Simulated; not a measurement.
Species: neutral argon. Configuration: [Ar] (the NIST ground configuration).

All-electron calculation, Dirac Kohn-Sham, PBE, spin-unpolarised, spherical densities, point nucleus; speed of light set to 102.777 atomic units (0.75 times the physical value, a model run). Program: a radial shooting solver on a logarithmic mesh with Libxc functionals.

Energy parts (eV):
| part | energy |
|---|---|
| total | -14441.664 |
| kinetic | 14611.506 |
| electron-nucleus | -34551.495 |
| Hartree | 6340.080 |
| exchange-correlation | -841.756 |

Orbitals (lengths in bohr, moments of r in powers of bohr; <r^-3> diverges for s and p1/2; r(max) is where P^2 peaks):
orbital  occ.  eigenvalue (eV)   <1/r>   r(max)  <r^-3>      <r^4>
1s1/2       2        -3130.576   17.81  0.05568       -  0.0002492
2s1/2       2        -298.7047   3.586   0.3371       -    0.07313
2p1/2       2        -232.5678   3.499   0.2780       -    0.06392
2p3/2       4        -228.5675   3.446   0.2814   125.7    0.06649
3s1/2       2         -24.4632  0.9942    1.172       -      8.949
3p1/2       2         -10.4662  0.8363    1.282       -      21.50
3p3/2       4         -10.1518  0.8255    1.295   9.954      22.59

The highest occupied level is 3p3/2 at -10.152 eV. The density falls to 0.001 e/bohr^3 at r = 3.75 bohr.

Cost: the calculation behind this needed 0.07 s (wall time) on one thread (processor not recorded).
